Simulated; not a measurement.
Reactions of CH₆ClFSi₂, SMILES `C[Si](F)([SiH3])Cl`.

Isolated molecules relaxed with PBE0-D4/def2-TZVP; ΔE leaves out vibrations. CCSD(T)/CBS adds triple-zeta CCSD(T) − MP2 to the extrapolated MP2 energy (def2 sets, frozen cores). This one scheme is used for every species, atoms too. For atomizations the MP2-based limit and the directly extrapolated one differ by several kJ/mol either way, and by 10 to 25 for some Ge, Se and Sn compounds, so smaller differences from it don't rank the levels. DFT in def2-TZVPP. B3LYP here is the variant with VWN-RPA as its local correlation; programs differ in this. Open shells (•) are unrestricted, without spin–orbit coupling. Spin–orbit coupling would lower the free atoms: a little for C, Cl, F, Si. Bonds to Br, Ga, Se, Zn are less sure, by a few kJ/mol each and by 10 to 20 or more in all where they break to atoms, as the def2 sets lack core-valence functions. Scalar relativity is left out up to krypton. Each species was taken in one conformer, which may not be the lowest.

```csv
reaction,HF/CBS(def2) (eV),B3LYP-D4 (eV),CCSD/CBS(def2) (eV),CCSD(T)/CBS(def2) (eV)
`C[Si](F)([SiH3])Cl` + NH₃ → `C[Si](N)([SiH3])Cl` + H–F,0.99,0.85,0.83,0.81
`C[Si](F)([SiH3])Cl` + HCl → `F[Si]([SiH3])(Cl)Cl` + CH₄,-1.07,-1.04,-1.01,-1.01
`C[Si](F)([SiH3])Cl` → C• + Cl• + F• + 6 H• + 2 Si•,30.44,39.56,39.37,39.83
`C[Si](F)([SiH3])Cl` + HBr → `C[Si](F)(Cl)Br` + SiH₄,-1.21,-1.05,-1.12,-1.11
`C[Si](F)([SiH3])Cl` + `[OH][Ga]([OH])[SH]` → `[OH][Ga]([SH])[O][SiH3]` + `C[SiH](F)Cl`,-1.44,-1.07,-1.14,-1.10
`C[Si](F)([SiH3])Cl` + `C=C(N)CF` → `C[Si](N)([SiH3])Cl` + `C=C(F)CF`,1.18,1.17,1.19,1.19
`C[Si](F)([SiH3])Cl` → `[CH3]`• + `F[Si]([SiH3])Cl`•,2.97,3.90,4.08,4.16
`C[Si](F)([SiH3])Cl` + `C=[C]([AlH2])[SiH2]O` → `C[Si]([AlH2])([SiH3])Cl` + `C=C(F)[SiH2]O`,2.58,2.33,2.49,2.46
`C[Si](F)([SiH3])Cl` → `C[Si]Cl` + `F[SiH3]`,1.87,2.07,2.08,2.11
`C[Si](F)([SiH3])Cl` + `[OH][Zn][SeH]` → `C[Si](F)(Cl)[SeH]` + `[OH][Zn][SiH3]`,0.26,0.04,0.10,0.08
```

Largest T1 diagnostic: 0.016, for `[OH][Zn][SiH3]`.

Wall times of runs on species here (2 to 13 atoms): PBE0-D4/def2-TZVPP single point (25 runs), 0.15 to 7.5 s each on 2 to 4 threads; B3LYP-D4/def2-TZVPP single point (25 runs), 0.25 to 11 s each on 2 to 4 threads; PBE0-D4/def2-TZVP relaxation (25 runs), 0.65 s to 5.1 min each on 2 to 4 threads; CCSD(T)/def2-TZVPP single point (23 runs), 0.25 s to 15 min each on 2 to 4 threads, plus one NVIDIA H100 GPU for one of the runs; PBE0-D4/def2-TZVP vibrational analysis (21 runs), 1.2 s to 5.4 min each on 2 to 4 threads. They ran on various AMD EPYC, Arm Neoverse and Intel Xeon processors (where recorded). Some hosts and some GPUs were shared, and the program was a development build.
